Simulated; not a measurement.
Compare A (`O=CBO[SiH3]`) with its isomer B (`B[SiH](O)C=O`).

Calculated with an electronic-structure code (gas phase, PBE0-D4/def2-TZVP geometries, no zero-point term in ΔE). CCSD(T)/CBS adds triple-zeta CCSD(T) − MP2 to the extrapolated MP2 energy (def2 sets, frozen cores). DFT in def2-TZVPP. B3LYP here is the variant with VWN-RPA as its local correlation; programs differ in this. One conformer a species, not always the lowest.

(1) Which isomer does CCSD(T)/CBS put lower? Give the gap. (Best estimate.)

(2) Give E(B) − E(A) in kcal/mol with CCSD/def2-TZVPP, B3LYP, B2PLYP, CCSD(T)/def2-TZVPP, ωB97M-V, B3LYP-D4, r2SCAN-D4. (Estimate.)

Largest T1 diagnostic: 0.016.

Results:

(1) Computed: A, by 41.7 kcal/mol.

(2) The program gave: CCSD/def2-TZVPP 42.5, B3LYP 41.4, B2PLYP 42.7, CCSD(T)/def2-TZVPP 42.5, ωB97M-V 42.8, B3LYP-D4 41.8, r2SCAN-D4 39.8. None reverses the order clearly.

From PBE to PBE0 (25 % exact exchange), in def2-TZVPP and without D4, E(B) − E(A) moves by +1.9 kcal/mol.

Wall times of runs on species here (10 atoms): PBE0-D4/def2-TZVPP single point (2 runs), 1.6 to 2.2 s each; PBE0-D4/def2-TZVP vibrational analysis, 1.9 min. They ran on 4 threads of Intel Xeon Platinum 8488C (where recorded). Some hosts were shared, and the program was a development build.
